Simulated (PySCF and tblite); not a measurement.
The numbers below are computed, except where a source is named.
C5H9F3, numbered as in [CH3:1][CH2:2][CH2:3][CH2:4][C:5]([F:6])([F:7])[F:8].

The ensemble was built from 90 distance-geometry starts (ETKDG and KDG, MMFF94s, GFN2-xTB) and rests on PBE0-D3(BJ)/def2-SVP geometries. Energies: PBE0-D3(BJ)/def2-TZVP, with GFN2-xTB thermal terms (modes under about 100 cm⁻¹ blended into free rotors). Symmetry numbers and mirror images are counted. Conformers within 4 kcal/mol (GFN2-xTB free energy) were kept, 7 at most. (PySCF 2.14, tblite 0.8.)

Rotational constants are equilibrium values for the commonest isotopes; dipoles come from the energy level named.

Torsions listed: C1–C2–C3–C4, C2–C3–C4–C5. Of a mirror pair one member is shown.

```csv
conformer,shape,symmetry
1,"-179°, -178°",Cs
2,"63°, 176°",C1 (pair)
3,"-58°, -63°",C1 (pair)
4,"-92°, 64°",C1 (pair)
```

Question: Give the rotational constants and dipole components, as needed to look for these species in a jet-cooled rotational spectrum.

Answer: 
| conformer | A (MHz) | B (MHz) | C (MHz) | abs μa (D) | abs μb (D) | abs μc (D) | κ | Ic−Ia−Ib (u Å²) |
| --- | --- | --- | --- | --- | --- | --- | --- | --- |
| 1 | 4588 | 867 | 853 | 2.28 | 0.95 | 0.04 | -0.99 | -100.8 |
| 2 | 4014 | 972 | 936 | 2.45 | 0.10 | 0.49 | -0.98 | -105.6 |
| 3 | 3461 | 1270 | 1189 | 1.75 | 0.95 | 1.11 | -0.93 | -118.9 |
| 4 | 3317 | 1366 | 1229 | 1.42 | 1.81 | 0.20 | -0.87 | -111.3 |

Question: Which type of transition is strongest for conformer 1?

Answer: a-type, since that component is clearly the largest; the top is near-prolate.

Timing: the run behind this (17 atoms in its input) took 7.2 min on one thread of Arm Neoverse V2. The host was shared, so the time is rough.
